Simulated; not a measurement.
Exchange energies: the exact (Fock) value of the Kohn-Sham orbitals and density-functional approximations, as 100 (|E| - |E exact|)/|E exact|, negative where the magnitude is too small. Species: Bi3+ [Hg]; Sr [Kr] 5s2; Be+ [He] 2s1; Pa63+ [Ar] 3d10. Calculated with a radial shooting solver on a logarithmic mesh with Libxc functionals: non-relativistic Kohn-Sham, PBE, spin-polarised, spherical densities, point nucleus. Every spin shell is full or empty, so the densities are truly spherical. Functionals are evaluated on that one density, not self-consistently.

functional           Bi3+        Sr       Be+     Pa63+
exact (hartree)  -365.365  -101.876  -2.49616  -278.011
LDA                 -3.76     -5.43    -13.41     -5.34
PBE                 -0.35     -0.41     -1.20     -0.75
revPBE              -0.27     -0.24     +0.16     -0.53
RPBE                -0.24     -0.17     +0.46     -0.47
PW91                +0.03     +0.02     -0.88     -0.35
PW86                -0.41     +0.01     +0.56     -0.57
OPTX                +1.93     +0.92     -0.04     +1.16
AM05                -3.56     -5.01    -10.42     -4.84
SOGGA               -1.79     -2.50     -5.74     -2.63
EV93                -0.53     -0.07     +4.63     -0.33
Tao-Mo              -0.84     -0.69     +0.56     -1.11
MVS                 +0.07     +0.03     -0.07     -0.10

Timing: 4 timed runs behind this took 0.07 to 0.26 s of wall time each, on one thread (processor not recorded).
